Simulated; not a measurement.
Species: the carbon ion C2+. Configuration: [He] 2s2. All-electron calculation, non-relativistic Kohn-Sham, Wu-Cohen GGA, spin-unpolarised, spherical densities, point nucleus. Program: a radial shooting solver on a logarithmic mesh with Libxc functionals.

Local quantities along the radius. ELF = 1/(1 + alpha^2) is the electron localisation function; alpha = (tau - tau_W)/tau_unif compares the Pauli kinetic energy density with that of the uniform gas; -r V(r) is the screened charge that the Kohn-Sham potential presents (atomic units).

r (bohr)	ELF	alpha	-r V(r)
0.01022	1.000	2.099e-06	5.939
0.01249	1.000	3.233e-06	5.919
0.01537	1.000	5.104e-06	5.894
0.01878	1.000	7.989e-06	5.864
0.02293	1.000	0.00001264	5.828
0.02801	1.000	0.00002025	5.783
0.03421	1.000	0.00003298	5.729
0.04179	1.000	0.00005474	5.662
0.05145	1.000	0.00009511	5.578
0.06284	1.000	0.0001667	5.481
0.07676	1.000	0.0003026	5.365
0.09375	1.000	0.0005739	5.231
0.1145	1.000	0.001148	5.078
0.1399	1.000	0.002452	4.907
0.1722	1.000	0.005879	4.714
0.2103	1.000	0.01508	4.518
0.2569	0.998	0.04369	4.316
0.3138	0.979	0.1462	4.111
0.3832	0.758	0.5651	3.889
0.4681	0.166	2.240	3.652
0.5763	0.031	5.584	3.378
0.7039	0.067	3.717	3.227
0.8597	0.557	0.8912	3.140
1.05	0.976	0.1562	3.016
1.283	0.999	0.02561	2.879
1.579	1.000	0.003638	2.748
1.929	1.000	0.0004932	2.553
2.356	1.000	0.00005459	2.400
2.877	1.000	4.399e-06	2.385
3.514	1.000	2.406e-07	2.273
4.293	1.000	8.161e-09	2.148

On this mesh the ELF has minima near r = 0.58 bohr, which separate the shells.

Run time: the calculation behind this took 0.04 s of wall time on one thread (processor not recorded).
